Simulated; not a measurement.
Ru II, 43 electrons, occupied as [Kr] 4d7.

Calculated with a radial shooting solver on a logarithmic mesh with Libxc functionals: Dirac Kohn-Sham, PBE, spin-unpolarised, spherical densities, finite nucleus; open shells are shared between the two j in proportion to 2j + 1; Fermi nuclear charge, rms radius 4.4809 fm.

Energy parts (Ry):
total: -9062.39356
kinetic: 9430.13991
electron-nucleus: -21900.01220
Hartree: 3674.47572
exchange-correlation: -266.99698

Orbitals (lengths in bohr, moments of r in powers of bohr; <r^-3> diverges for s and p1/2; r(90%) holds 90 % of the orbital's charge):
| orbital | occ. | eigenvalue (Ry) | <r^2> | r(90%) | <r^4> | <r^-3> |
|---|---|---|---|---|---|---|
| 1s1/2 | 2 | -1612.022 | 0.001510 | 0.0599 | 5.909e-06 | - |
| 2s1/2 | 2 | -232.1814 | 0.02495 | 0.225 | 0.001074 | - |
| 2p1/2 | 2 | -214.5806 | 0.01876 | 0.202 | 0.0007079 | - |
| 2p3/2 | 4 | -204.9577 | 0.02011 | 0.209 | 0.0008016 | 2802 |
| 3s1/2 | 2 | -41.33259 | 0.1855 | 0.594 | 0.05312 | - |
| 3p1/2 | 2 | -34.50366 | 0.1822 | 0.598 | 0.05397 | - |
| 3p3/2 | 4 | -32.87105 | 0.1920 | 0.613 | 0.05973 | 482.3 |
| 3d3/2 | 4 | -20.78472 | 0.1750 | 0.608 | 0.05850 | 72.03 |
| 3d5/2 | 6 | -20.46667 | 0.1780 | 0.613 | 0.06044 | 68.34 |
| 4s1/2 | 2 | -6.15388 | 1.179 | 1.48 | 2.109 | - |
| 4p1/2 | 2 | -4.12640 | 1.410 | 1.64 | 3.168 | - |
| 4p3/2 | 4 | -3.87875 | 1.490 | 1.69 | 3.551 | 73.15 |
| 4d3/2 | 2.8 | -0.93662 | 3.254 | 2.64 | 22.30 | 5.717 |
| 4d5/2 | 4.2 | -0.91222 | 3.347 | 2.68 | 23.66 | 5.349 |
| 5s1/2 | 0 | -0.77132 | 10.64 | 4.53 | 177.7 | - |
| 5p1/2 | 0 | -0.46040 | 17.23 | 5.80 | 477.6 | - |
| 5p3/2 | 0 | -0.44498 | 18.12 | 5.94 | 526.1 | 4.570 |

The highest occupied level is 4d5/2 at -12.411 eV. For comparison, the ionisation energy in NIST's Atomic Spectra Database is 16.8 eV (semi-empirical). In exact Kohn-Sham theory the highest level is minus the ionisation energy, but local and semilocal functionals leave it too shallow, through self-interaction and a potential that decays too fast; potentials with the right tail come closer. Summed over all electrons, <r^2> = 37.75 bohr^2, which gives a Langevin (diamagnetic) susceptibility term of -29.9 x 10^-6 cm^3/mol.

Beside tabulated values, note that spin-unpolarised runs miss the spin-polarisation part of the exchange energy of open shells.

The calculation behind this took 0.12 s (wall time) on one thread (processor not recorded).
